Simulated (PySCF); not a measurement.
The vertical singlet excitations below were computed for one of the candidates. Method used: TDDFT B3LYP/def2-SVPD, vertical, gas phase, core orbitals frozen in the response in PySCF. Geometries: GFN2-xTB, one conformer each.

```csv
state,E (eV),f,"main configurations (H = HOMO, L = LUMO)"
S1,5.66,0.0062,H→L (90%)
S2,6.19,0.0088,"H→L+1 (51%), H→L+2 (42%)"
S3,6.29,0.019,"H→L+3 (46%), H→L+4 (19%), H→L+2 (10%)"
S4,6.49,0.015,H-1→L (85%)
S5,6.57,0.0027,"H→L+4 (57%), H-2→L (23%), H→L+3 (10%)"
S6,6.74,0.140,"H→L+2 (24%), H→L+1 (21%), H→L+5 (14%)"
S7,6.81,0.050,"H-2→L (55%), H→L+3 (13%), H→L+5 (9%)"
S8,6.90,0.080,"H→L+5 (57%), H→L+4 (10%)"
```

Triplets computed (Tamm–Dancoff): 4.40, 5.48, 6.00 eV.

Task: Which structure fits?
A. `Cn1ccc(O[SiH3])c1`
B. `N#CC[C@@H]1CCO[SiH2]1`
C. `N[SiH](N)CC(F)=C(F)F`

Result: C. Its S1 lies at 5.66 eV; the nearest of the others has S1 at 4.98 eV. S1 is HOMO→LUMO (90%). Löwdin shares by element: HOMO carbon 54%, nitrogen 10% or more (atoms not listed hold the other 37%); LUMO silicon 22%, carbon 19% or more, hydrogen 8% or more (atoms not listed hold the other 50%). At the same level the other candidates give, for their lowest levels:
- `Cn1ccc(O[SiH3])c1`: 4.98 eV (f 0.001); 5.22 eV (f 0.001); 5.66 eV (f 0.002); 5.71 eV (f 0.118); 5.76 eV (f 0.005); T1 4.17 eV; HOMO -5.60, LUMO 0.19 eV
- `N#CC[C@@H]1CCO[SiH2]1`: 6.64 eV (f 0.002); 6.97 eV (f 0.012); 7.19 eV (f 0.030); 7.47 eV (f 0.026); 7.66 eV (f 0.013); T1 6.41 eV; HOMO -8.02, LUMO -0.33 eV

Shape of the structure used: `[NH2:1][SiH:2]([NH2:3])[CH2:4][C:5]([F:6])=[C:7]([F:8])[F:9]`: N1–Si2–C4–C5 55°, Si2–C4–C5–F6 -79°, H–N1–Si2–N3 47°, H–N1–Si2–N3 -175°, H–N3–Si2–N1 -167°, H–N3–Si2–N1 53°.

Time and hardware: 3 timed runs behind this (TDDFT B3LYP/def2-SVPD; inputs of 16 to 17 atoms) took 98 s to 1.8 min of wall time each, on one thread of Arm Neoverse N1. The hosts were shared with other jobs.
